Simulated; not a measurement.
Input file:

```yaml
crystal:
  periodic: [false, false, false]
  atoms:
    - { symbol: Li, position_ang: [-0.497463, 2.636445, 3.204672] }
    - { symbol: Al, position_ang: [-0.765594, 0.985818, 1.108525] }
    - { symbol: F, position_ang: [-1.993943, 0.386859, 0.16986] }
    - { symbol: O, position_ang: [0.594138, 0.013519, 0.109048] }
    - { symbol: C, position_ang: [0.328718, -0.868958, -1.03034] }
    - { symbol: H, position_ang: [1.537733, 0.06374, 0.31851] }
    - { symbol: H, position_ang: [-0.155774, -0.280571, -1.8073] }
    - { symbol: H, position_ang: [1.279436, -1.267929, -1.380816] }
    - { symbol: H, position_ang: [-0.32726, -1.668932, -0.69215] }
total_charge: 1
basis:
  gaussian: { orbitals: "6-31G*" }
hamiltonian:
  xc: pbe0
  dispersion: d4
phonons: {}
```

Launched with:

```bash
$ dft run input.yaml --threads 1 --pin off --max-ram 2048MiB --backend cpu --events-out ev --progress --plain --runs-dir out
```

Hardware: 1 thread of Arm Neoverse N1, with other jobs on the host.

Problem. Roughly how long does this run take, and how much memory?

Solution. 4.2 min, with a peak of 0.17 GiB, for 0 ionic steps.
